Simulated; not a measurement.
Reactions of C3H7BFN (`C=CB(N)CF`).

Isolated molecules relaxed with PBE0-D4/def2-TZVP; ΔE leaves out vibrations. CCSD(T)/CBS is the MP2 limit (def2-TZVPP, def2-QZVPP) plus CCSD(T) − MP2 in def2-TZVPP, frozen cores. Elements past krypton have def2 core potentials. For Te outer-core shells are correlated without core-valence functions, which leaves a few kJ/mol of doubt a bond. Each species was taken in one conformer, which may not be the lowest.

(1) Order these by ΔE at CCSD(T)/CBS, lowest first. (Estimate.)
A. `C=CB(N)CF` + `F[Si](F)(F)S` → `C=CS[Si](F)(F)F` + `NBCF`
B. `C=CB(N)CF` + `C[SiH2][TeH]` → `C=C[Te][SiH2]C` + `NBCF`
C. `C=CB(N)CF` + `OC(F)Cl` → `NB(Cl)CF` + `C=CC(O)F`
D. `C=CB(N)CF` + `FC[SiH3]` → `C=CB(N)[SiH3]` + `FCCF`

Largest T1 diagnostic: 0.013, for `C=CB(N)[SiH3]`.

Answers

(1) C (-24.5 kcal/mol), D (+1.6 kcal/mol), B (+6.4 kcal/mol), A (+9.3 kcal/mol).

Wall times of runs on species here: PBE0-D4/def2-TZVP vibrational analysis (8 runs), 32 s to 3.7 min each. They ran on 2 to 4 threads of various AMD EPYC and Arm Neoverse processors (where recorded), plus one NVIDIA H100 GPU for one of the runs. Some shared hosts and GPUs; development build.
